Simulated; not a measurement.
Input and output for `O=NBr`.

```yaml
crystal:
  periodic: [false, false, false]
  atoms:
    - {symbol: O, position_ang: [0.858696, -0.665118, 0.592231]}
    - {symbol: N, position_ang: [0.148679, -0.536873, -0.261506]}
    - {symbol: Br, position_ang: [-0.889300, 1.326348, -0.513407]}
basis:
  gaussian: {orbitals: aug-cc-pVTZ}
hamiltonian: {xc: {name: PBE}, pseudopotentials: {relativity: scalar}}
scf: {lower_state_search: light}
```

```sh
$ dft run in.yaml --threads 4 --pin off --events-out ev --progress --plain --max-ram 10444MiB
```

Shortened log:

```
Functional definition: PBE
863 factors; their error is unknown
mean field evaluation 1: about -74242.5341 eV, gradient 3.2e1 eV
mean field evaluation 2: about -74232.8027 eV, gradient 7.0e1 eV
mean field evaluation 4: about -74244.1060 eV, gradient 5.9e0 eV
mean field evaluation 8: about -74244.1628 eV, gradient 9.4e-2 eV
mean field evaluation 16: about -74244.1429 eV, gradient 3.4e-5 eV
mean field -74244.14293253 eV, -2728.4219282831 hartree, gradient 3.4e-5 eV, S^2 0.000000; 0 other end points of the search recorded, 0 dependent functions left out
reference -74244.14298437 eV, -2728.4219301879 hartree; 25, 25 occupied and 126, 126 virtual orbitals, 863 factors
Total energy: -74244.14298437 eV, -2728.4219301879 hartree
Relativity: scalar
```

Hardware: 4 threads of an Arm Neoverse V1 on a shared host. Wall time 1.5 s, peak host memory 0.16 GiB.
